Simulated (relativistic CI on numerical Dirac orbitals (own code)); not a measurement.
Radial Dirac CI calculation of Ge+.

Command:

```sh
python run_levels.py task.json out
```

Input:

```
atom Ge  Z=32  charge=1  electrons=31
nucleus A=74  rms_radius_fm=4.0742
hamiltonian dirac-coulomb  breit=off  qed=on  c_scale=1
orbitals kli  potential=per-configuration
slater_scale 1
correlation none
mixing on
grid step=0.0125 r_max=74.5
scf mixing=0.4 start=green max_iterations=150 tolerance=2e-08 node_fill=0.05
configurations
  [Ar] 3d10 4s2 4p
  [Ar] 3d10 4s 4p2
  [Ar] 3d10 4s2 4d
end
```

Output:

```
SCF 1: [Ar] 3d10 4s2 4p
 iter      energy (Ha)   residual   last orbital (Ha)
    1     -2088.677762   1.85e+00     -0.96656
    2     -2096.761615   4.34e-01     -0.64496
    3     -2097.152738   7.79e-02     -0.56248
    4     -2097.192262   8.33e-02     -0.56369
    5     -2097.201155   9.92e-03     -0.55225
    6     -2097.201710   1.06e-03     -0.55571
    7     -2097.201912   1.02e-03     -0.55533
    8     -2097.201845   1.42e-04     -0.55519
    9     -2097.201854   2.24e-05     -0.55520
   10     -2097.201855   2.93e-06     -0.55520
   11     -2097.201855   9.67e-09     -0.55521
SCF 2: [Ar] 3d10 4s 4p2
 iter      energy (Ha)   residual   last orbital (Ha)
    1     -2088.479542   1.84e+00     -0.96656
    2     -2096.489020   4.18e-01     -0.63915
    3     -2096.871168   7.70e-02     -0.55974
    4     -2096.907170   7.61e-02     -0.56505
    5     -2096.914330   1.13e-02     -0.55505
    6     -2096.915120   4.13e-04     -0.55930
    7     -2096.915211   8.93e-04     -0.55901
    8     -2096.915161   6.70e-05     -0.55885
    9     -2096.915168   4.55e-06     -0.55884
   10     -2096.915168   2.61e-07     -0.55884
   11     -2096.915168   2.36e-08     -0.55884
   12     -2096.915168   1.07e-08     -0.55884
SCF 3: [Ar] 3d10 4s2 4d
 iter      energy (Ha)   residual   last orbital (Ha)
    1     -2088.686028   1.83e+00     -0.34071
    2     -2096.458094   4.19e-01     -0.24763
    3     -2096.836673   7.78e-02     -0.23108
    4     -2096.865773   8.59e-02     -0.23111
    5     -2096.875434   5.90e-03     -0.22890
    6     -2096.875771   2.47e-04     -0.22924
    7     -2096.875832   5.87e-04     -0.22922
    8     -2096.875796   9.89e-05     -0.22919
    9     -2096.875802   8.89e-07     -0.22919
   10     -2096.875803   4.56e-06     -0.22919
   11     -2096.875803   7.92e-08     -0.22919
   12     -2096.875803   1.50e-08     -0.22919
orbital energies (Ha): 3s -6.7490  3p1/2 -4.9034  3p3/2 -4.7479  3d3/2 -1.6187  3d5/2 -1.5973  4s -0.8660  4p1/2 -0.5634  4p3/2 -0.5552
configuration averages (Ha): Dirac-Coulomb, Breit, QED
  4s2 4p                       -2097.201855    0.000000    0.638445
  4s 4p2                       -2096.915168    0.000000    0.638067
  4s2 4d                       -2096.875803    0.000000    0.638502
levels: no., configuration, term, J, E (cm-1), weight
   1 4s2 4p                 2P*  1/2              0.0  1.00
   2 4s2 4p                 2P*  3/2           1774.5  1.00
   3 4s 4p2                 4P   1/2          39601.1  1.00
   4 4s 4p2                 4P   3/2          40302.2  1.00
   5 4s 4p2                 4P   5/2          41402.3  1.00
   6 4s 4p2                 2D   3/2          59896.4  0.59
   7 4s 4p2                 2D   5/2          60071.0  0.59
   8 4s2 4d                 2D   3/2          81485.3  0.59
   9 4s2 4d                 2D   5/2          81724.1  0.59
  10 4s 4p2                 2S   1/2          83377.0  0.99
  11 4s 4p2                 2P   1/2          95300.9  0.99
  12 4s 4p2                 2P   3/2          96417.9  1.00
lowest total energy -2096.568800 Ha
end: converged
```

Against the reference input this run has: Breit term off. The reference run ends at -2095.619406 Ha with Breit and QED terms.

With so few configurations and no correlation, terms lie too far apart (by 10 to 50 % or more near neutrality), their order can be wrong, and levels of other configurations are missing.

Run time about 0.17 s of CPU on one thread of Neoverse-V1 (shared host).
